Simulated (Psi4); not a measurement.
F$_{5}$Nb, triplet, geometry from GFN2-xTB (such geometries of metal compounds can be far from the true shape) (the triplet is an excited state: Nb(V) is d⁰, so the ground state is a closed-shell singlet) (all electrons, no relativity).

The Psi4 input:
```
memory 2 GB

molecule {
0 3
Nb    0.17212905    0.11941241    0.07535839
F     1.10212295   -0.60038750   -1.24751630
F    -0.93541462    0.71603936    1.32050149
F    -1.53992607   -0.02202743   -1.21052889
F    -0.95290215   -1.70734151    0.11916440
F     1.54197643    1.06972720    0.67507994
}

set {
  basis 3-21g
  reference uhf
  scf_type pk
  stability_analysis follow
}

energy('scf')
print_variables()
```

Q: What does this run give for the nuclear repulsion energy, dipole moment, total energy, number of basis functions?

A: 
```
Property                          Result
-------------------------  -------------
nuclear repulsion energy     663.5045 Eh
dipole moment                     3.49 D
total energy               -4230.4309 Eh
number of basis functions             84
```

These values belong to the state on which the SCF converged, which isn't shown to be the lowest.

Q: Roughly what does it cost on one core?

A: around 15 core-seconds (rough).
